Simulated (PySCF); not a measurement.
This PySCF input asks for the NMR shieldings of `N1(B)C[C@@H](C(=C)C)C[SiH2]1`, C6H14BNSi; the geometry comes from GFN2-xTB.

```python
import basis_set_exchange as bse
import numpy as np
from pyscf import gto, dft
from pyscf.prop import nmr

atoms = """
B     3.273894    0.276878   -0.378625
N     1.980281   -0.218858   -0.252610
C     0.802898    0.634764   -0.370065
C    -0.293622    0.062641    0.532998
C    -1.637999    0.722630    0.377151
C    -2.334040    1.101350    1.438488
C    -2.165912    0.917691   -1.012923
C    -0.330846   -1.446802    0.246605
Si    1.507701   -1.880754    0.035213
H     3.452148    1.422786   -0.556460
H     4.163244   -0.480880   -0.296527
H     0.467987    0.635643   -1.412765
H     1.052849    1.659713   -0.089754
H     0.036680    0.194102    1.569560
H    -1.960805    0.975550    2.440936
H    -3.307267    1.554023    1.348970
H    -2.059638    0.010013   -1.604158
H    -1.617259    1.713588   -1.516376
H    -3.217121    1.193358   -0.984711
H    -0.888291   -1.642887   -0.669488
H    -0.840827   -1.979456    1.046018
H     1.772040   -2.727471   -1.131692
H     2.139152   -2.397698    1.250297
"""
names = dict.fromkeys(["B", "N", "C", "Si", "H"], "pcSseg-1")
basis = {el: gto.basis.parse(bse.get_basis(n, elements=[el], fmt="nwchem")) for el, n in names.items()}
mol = gto.M(atom=atoms, basis=basis, charge=0, verbose=0)
mf = dft.RKS(mol, xc="PBE0")
mf.grids.level = 2
mf.grids.alignment = dft.numint.BLKSIZE   # the property module wants whole blocks of grid points
mf.conv_tol = 1e-9
mf.kernel()

calc = nmr.RKS(mf)   # GIAO
C = mf.mo_coeff
Co = C[:, mf.mo_occ > 0]
resp = mf.gen_response(singlet=True, hermi=2)
def vind(x):   # induced exchange potential for any number of trial vectors
    d = np.einsum("pi,xij,qj->xpq", C, 2 * x.reshape(-1, C.shape[1], Co.shape[1]), Co, optimize=True)
    return np.einsum("xpq,pi,qj->xij", resp(d - d.transpose(0, 2, 1)), C, Co, optimize=True).ravel()
mo1, _ = nmr.rhf.solve_mo1(calc, with_cphf=vind)
sigma = calc.kernel(mo1)
for i, s in enumerate(sigma):   # ppm
    print("%2d %-2s %9.2f" % (i, mol.atom_pure_symbol(i), np.trace(s) / 3))
```

**Question.** What are the results?

**Answer.** 
```
 0 B      57.78
 1 N     121.62
 2 C     123.03
 3 C     134.58
 4 C      31.45
 5 C      67.86
 6 C     167.46
 7 C     166.82
 8 Si    365.24
 9 H      26.32
10 H      26.66
11 H      28.25
12 H      28.16
13 H      29.06
14 H      26.44
15 H      26.57
16 H      29.82
17 H      30.00
18 H      29.91
19 H      30.38
20 H      30.71
21 H      26.66
22 H      26.66
```

These numbers come from an equivalent density-fitted implementation of the same equations, which agrees with the script to about 0.01 ppm for H and up to a few tenths of a ppm for heavy atoms, so last digits may differ.

Size and cost of the density-fitted run: 230 basis functions, 97 s wall time on 1 thread of an Arm Neoverse N1, shared host; peak memory 1.1 GiB.
